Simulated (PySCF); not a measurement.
PySCF was given this input:
```python
from pyscf import gto, scf, solvent

mol = gto.M(
    atom='''
C     1.279892    0.123522    0.009191
C     0.008252    0.474861    0.009243
H     1.580863   -0.911474   -0.009262
H     2.074598    0.849719    0.027481
H    -0.266597    1.522093    0.028072
C    -1.135740   -0.482434   -0.015379
H    -0.783764   -1.510907   -0.033434
H    -1.764433   -0.339590    0.863349
H    -1.755096   -0.305534   -0.894541
''',
    basis='6-31+g*',
    charge=0,
    spin=0,
    verbose=4,
)

mf = scf.RHF(mol)
mf = mf.PCM()
mf.with_solvent.method = 'IEF-PCM'
mf.with_solvent.eps = 46.826
mf.kernel()
```

Q: What HOMO-LUMO gap does HF/6-31+G*, IEF-PCM(dimethylsulfoxide) in PySCF give?

A: 12.32 eV

Q: What nuclear repulsion energy does HF/6-31+G*, IEF-PCM(dimethylsulfoxide) give?

A: 71.2486 Eh

Q: What is the computed total energy (HF/6-31+G*, IEF-PCM(dimethylsulfoxide))?

A: -117.0772 Eh

Q: What is the computed HOMO energy (HF/6-31+G*, IEF-PCM(dimethylsulfoxide))?

A: -9.84 eV

Q: Predict the dipole moment from HF/6-31+G*, IEF-PCM(dimethylsulfoxide).

A: 0.54 D

Q: What is the computed number of basis functions (HF/6-31+G*, IEF-PCM(dimethylsulfoxide))?

A: 66
